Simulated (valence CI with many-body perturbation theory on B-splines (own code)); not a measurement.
**Which ion has this spectrum?**

A relativistic CI+MBPT calculation for an atom or ion with 82 electrons gives these levels (cm⁻¹):

```
J  Parity      E     g
4     odd    0.0  0.67
5     odd  11449  0.94
4    even  11773  0.84
2    even  25884  0.78
1     odd  26887  0.36
2     odd  31720  1.16
4    even  35617  0.74
2     odd  41300  0.54
3     odd  48072  1.05
6     odd  49342  1.07
5     odd  52747  0.95
2    even  54704  0.86
5    even  61459  1.03
0    even  62234
```

The energies are calculated, and their last digits are not significant.

Question: Which is it?
A. Sg24+
B. Hs26+
C. Rg29+
D. Db23+

Answer: B. Hs26+, ground level (5f5/2^3 6s) J=4.

Timing: the run behind this took 4.9 min of wall time on one thread of Intel Xeon at 2.3 GHz. The host was shared with other jobs, which can slow a run.
